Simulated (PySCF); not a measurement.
# How methods differ on the excitation energy of Po

Po [Xe] 4f14 5d10 6s2 6p4 (3P) → Po [Xe] 4f14 5d10 6s1 6p4 7s1 (5P), as a difference of total energies. Computed with PySCF 2.14 in x2c-TZVPPall with one added diffuse shell each of s, p, d, f type (12s8p7d4f, 99 functions), with the spin-free X2C one-electron Hamiltonian (Gaussian nucleus). Correlated levels: valence: [Xe] 4f14 5d10 frozen; valence and next inner shell: [Kr] 4d10 4f14 frozen. The calculations carry no spin-orbit coupling.

```csv
method,excitation energy (eV)
UHF,15.913
LDA,17.070
PBE,16.769
PBE0,16.783
r2SCAN,16.868
PW91,16.825
BLYP,16.980
B97-3,16.911
MP2 (valence),15.801
SCS-MP2 (valence),15.927
MP2 (valence and next inner shell),16.352
SCS-MP2 (valence and next inner shell),16.343
```

How much does correlation contribute at MP2 (valence and next inner shell)?

16.352 − (15.913) = 0.439 eV, measured against UHF.

Spin-orbit coupling is strong in these open shells (close to jj coupling). The scalar numbers leave it out and a first-order estimate fails, so it can dominate the gap to the real levels.

The upper state lies above the first ionisation limit, where it may autoionise and the basis confines it. A Rydberg-like electron needs more diffuse functions than a valence basis has.

The promoted electron is Rydberg-like, and one or two diffuse shells describe it only roughly, which tends to raise the upper state.
